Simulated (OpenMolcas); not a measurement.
# Pa4+: moving the ligands

Pa4+ with 8 ligands (chloride) in square antiprismatic coordination (D4d) at 2.77 Å, a polar angle of 63.6° against the regular 57.3°. A charge of +0.5 e stands 3.2 Å behind each ligand. Ligand basis ANO-RCC-VDZP.

| Item | Value |
| --- | --- |
| Program | OpenMolcas |
| Method | SS-CASPT2, IPEA 0.25 Eh, imaginary shift 0.1 Eh (closed shells correlated: 6s 6p and the ligand valence shells) |
| Basis | ANO-RCC-VDZP [8s7p5d3f1g] |
| Scalar Hamiltonian | DKH2, point nucleus |
| Active space | 1 electron in 7 orbitals (5f) |
| State averaging | 2S+1 = 2 odd, 7 roots |
| Spin-orbit coupling | state interaction with AMFI integrals over the reference wave functions |

Runs around this geometry, states. Energies in cm-1 above the lowest state or level, χT in cm3 K/mol.

```csv
R (Å),Ground state,First state of that spin,First gap with spin-orbit (degeneracies),Width of lowest J,χT at 300 K
2.73,2S+1 = 2,1110,"880 (2, 2)",1491,0.538
2.77,2S+1 = 2,1020,"890 (2, 2)",1530,0.544
2.88,2S+1 = 2,800,"790 (2, 2)",1556,0.575
```

Over all roots computed the reference weight is 0.61 in R = 2.73, 0.61 in R = 2.77, 0.61 in R = 2.88; a low but even weight reflects the number of correlated electrons. Splittings of an f shell from a small cluster at a set distance can be off by tens of per cent, mostly too small. No measured value stands beside these numbers; the geometry is a model, was not optimised and need not be the one that this ion takes.

A state without a sure symmetry label is named by its multiplicity alone.

Time and hardware: 3 timed runs behind this (inputs of 9 atoms) needed 5.1 to 6.7 min of wall time each, on one thread of Arm Neoverse V1 or Arm Neoverse V2. Launch command: `OMP_NUM_THREADS=1 MOLCAS_MEM=2457 MOLCAS_PROJECT=a pymolcas a.inp > a.log`. The hosts were shared with other jobs, which can slow a run.
